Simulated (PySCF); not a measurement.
# No⁹⁸⁺ (nobelium, charge +98): Hartree-Fock from Schrödinger to Dirac-Coulomb-Breit

Occupied: 1s1/2, 2s1/2. Hartree-Fock calculated with PySCF 2.14 in an even-tempered Gaussian basis (15 s from 36 bohr⁻², ratio 2.7; 13 p from 43 bohr⁻², ratio 2.7), Gaussian nucleus throughout. NR is non-relativistic, sf-X2C the spin-free one-electron X2C Hamiltonian, X2C adds the bare one-electron spin-orbit term, X2C-SNSO screens it by Boettger's factors, DC is four-component Dirac-Coulomb, and the Gaunt and Breit terms are added at first order (total energies over the DC spinors, levels after relaxing the spinors in that mean field). QED terms are absent. Levels marked empty are virtual spinors of this ion.

```json
{"Hamiltonian": "NR", "E (hartree)": "-12843.3633", "E − E(DC) (hartree)": "2629.5883", "CPU seconds": "0.32"}
{"Hamiltonian": "sf-X2C", "E (hartree)": "-15459.5185", "E − E(DC) (hartree)": "13.4331", "CPU seconds": "0.19"}
{"Hamiltonian": "X2C", "E (hartree)": "-15459.5185", "E − E(DC) (hartree)": "13.4331", "CPU seconds": "0.19"}
{"Hamiltonian": "X2C-SNSO", "E (hartree)": "-15459.5185", "E − E(DC) (hartree)": "13.4331", "CPU seconds": "0.19"}
{"Hamiltonian": "DC", "E (hartree)": "-15472.9516", "E − E(DC) (hartree)": "0.0000", "CPU seconds": "4.1"}
{"Hamiltonian": "DC+Gaunt", "E (hartree)": "-15450.8619", "E − E(DC) (hartree)": "22.0897", "CPU seconds": "6.5"}
{"Hamiltonian": "DC+Breit", "E (hartree)": "-15451.4027", "E − E(DC) (hartree)": "21.5489", "CPU seconds": "51"}
```

| level (eV) | NR | sf-X2C | X2C | X2C-SNSO | DC | DC+Gaunt | DC+Breit |
| --- | --- | --- | --- | --- | --- | --- | --- |
| 1s1/2 | -138710.7 | -165109.1 | -165109.1 | -165109.1 | -165422.9 | -164897.9 | -164904.9 |
| 2s1/2 | -33874.1 | -42153.4 | -42153.4 | -42153.4 | -42200.8 | -42130.7 | -42138.0 |
| 2p1/2 (empty) | -33291.5 | -35997.4 | -41398.8 | -41246.1 | -41316.5 | -41192.3 | -41205.6 |
| 2p3/2 (empty) | -33291.5 | -35997.4 | -34307.7 | -34337.2 | -34346.2 | -34290.4 | -34304.4 |
| 3s1/2 (empty) | -14712.9 | -17507.6 | -17507.6 | -17507.6 | -17520.5 | -17501.5 | -17504.5 |

| interval (eV) | X2C | X2C-SNSO | DC | DC+Gaunt | DC+Breit |
| --- | --- | --- | --- | --- | --- |
| 2p3/2 − 2p1/2 | 7091 | 6909 | 6970 | 6902 | 6901 |

Weight of the small component: 1s1/2 0.164, 2s1/2 0.0415, 2p1/2 0.0413, 2p3/2 0.0342, 3s1/2 0.0173.

Koopmans' value for the highest occupied level at DC+Breit: 42138.0 eV, against an ionisation energy of 42100 ± 500 eV (theoretical estimate listed by NIST; NIST Atomic Spectra Database, ionization energies); the former lacks relaxation, correlation, QED and recoil.

The whole ladder took 63 s of wall time on 1 thread of Neoverse-N1 (shared host), launched as `OMP_NUM_THREADS=1 python relrun2.py TASK.json OUT` (a driver that calls PySCF for each Hamiltonian).

Dirac-Coulomb iterations, started from the X2C spinors:

```
with_ssss True, with_gaunt False, with_breit False
light speed = 137.03599967994
init E= -15132.9046748149
cycle= 1 E= -15472.950900091  delta_E= -340  |g|= 7.57  |ddm|= 0.224
cycle= 2 E= -15472.951631731  delta_E= -0.000732  |g|= 0.0126  |ddm|= 0.00141
cycle= 3 E= -15472.9516317413  delta_E= -1.03e-08  |g|= 2.94e-05  |ddm|= 9.78e-06
```
